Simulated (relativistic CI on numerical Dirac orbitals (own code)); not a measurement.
Radial parameters of Am LXVII

Calculated at this level of theory: Dirac-Coulomb-Breit CI, orbitals from a KLI potential per configuration, model QED, unscaled Slater integrals (own radial code, finite nucleus).

Slater integrals F^k, G^k are unscaled and averaged over j, outside the closed core [Ar]; ζ comes from projecting the Hamiltonian with its Breit term on Σ l·s of the shell.

- 3d10.4p: ζ(4p) = 2.0671e+06 cm⁻¹; <r>(4p) = 0.2809, <r^2>(4p) = 0.08982 (bohr units).
- 3d10.4d: ζ(4d) = 250500 cm⁻¹; <r>(4d) = 0.2776, <r^2>(4d) = 0.0884 (bohr units).
- 3d10.4f: ζ(4f) = 54112 cm⁻¹; <r>(4f) = 0.2512, <r^2>(4f) = 0.07069 (bohr units).

Averages of the first 10 configurations, taken without configuration mixing, which lowers the lowest level and can move excited configurations by several eV; other configurations of the list can lie among them:

```tsv
Configuration	Parity	States	Average energy above the lowest level (eV)
3d10.4s	even	2	0.1
3d10.4p	odd	6	412.1
3d10.4d	even	10	809.6
3d10.4f	odd	14	1086.3
3d10.5s	even	2	2004.8
3d10.5p	odd	6	2203.4
3d10.5d	even	10	2395.1
3d10.5f	odd	14	2522.1
3d10.5g	even	18	2588.3
3d9.4p2	even	150	3780.7
```

The run behind this needed 1.2 s of wall time on one thread (processor not recorded).
